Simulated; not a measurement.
Reactions of `[OH][GeH]([OH])[GeH3]`.

Program: an electronic-structure code. Geometries: PBE0-D4/def2-TZVP. ΔE: electronic, gas phase. CCSD(T)/CBS is the MP2 limit (def2-TZVPP, def2-QZVPP) plus CCSD(T) − MP2 in def2-TZVPP, frozen cores. This one scheme is used for every species. Functionals use def2-TZVPP. For Ge outer-core shells are correlated without core-valence functions, which leaves a few kJ/mol of doubt a bond. Scalar relativity is left out up to krypton. Each species was taken in one conformer, which may not be the lowest.

| reaction | PBE-D4 (kJ/mol) |
| --- | --- |
| `[OH][GeH]([OH])[GeH3]` + H₂ → `[OH][GeH2][OH]` + GeH₄ | 16 |
| `[OH][GeH]([OH])[GeH3]` + `OCS` → `[OH][GeH2][OH]` + `OC[S][GeH3]` | -20 |
| `[OH][GeH]([OH])[GeH3]` + H₂ → `[OH][GeH2][GeH3]` + H₂O | 19 |
| `[OH][GeH]([OH])[GeH3]` + `O[SiH](O)F` → `O[SiH](F)[O][GeH3]` + `[OH][GeH2][OH]` | 4 |
| `[OH][GeH]([OH])[GeH3]` + CH₃OH → `C[O][GeH]([OH])[OH]` + GeH₄ | -15 |
| `[OH][GeH]([OH])[GeH3]` + HCl → `[OH][GeH]([OH])[Cl]` + GeH₄ | -58 |
| `[OH][GeH]([OH])[GeH3]` + `F[C@H]1C[C@@H]1F` → `F[C@H]1C[C@@H]1[GeH3]` + `[OH][GeH]([OH])[F]` | -115 |
| `[OH][GeH]([OH])[GeH3]` + H–F → `[OH][GeH]([F])[GeH3]` + H₂O | -39 |
| `[OH][GeH]([OH])[GeH3]` + `CO[SiH](O)F` → `CO[SiH](F)[O][GeH3]` + `[OH][GeH2][OH]` | 4 |
| `[OH][GeH]([OH])[GeH3]` → `[OH][GeH2][GeH2][OH]` | 25 |

Problem. Give the CCSD(T)/CBS values in the same order. (Best estimate.)

Solution. The calculation gave: 8, -22, 19, -11, -29, -63, -142, -35, -12, 29 kJ/mol.

Largest T1 diagnostic: 0.012, for `[OH][GeH]([F])[GeH3]`.

Wall-clock times of runs on species here (2 to 13 atoms): PBE-D4/def2-TZVPP single point (22 runs), 0.1 to 4.8 s each on 2 to 4 threads, plus one NVIDIA H100 GPU for one of the runs; PBE0-D4/def2-TZVP vibrational analysis (19 runs), 0.15 s to 3.4 min each on 2 to 4 threads, plus one NVIDIA H100 GPU for 2 of the runs. They ran on various AMD EPYC, Arm Neoverse and Intel Xeon processors (where recorded). Some hosts and some GPUs were shared with other jobs. The program was a development build.
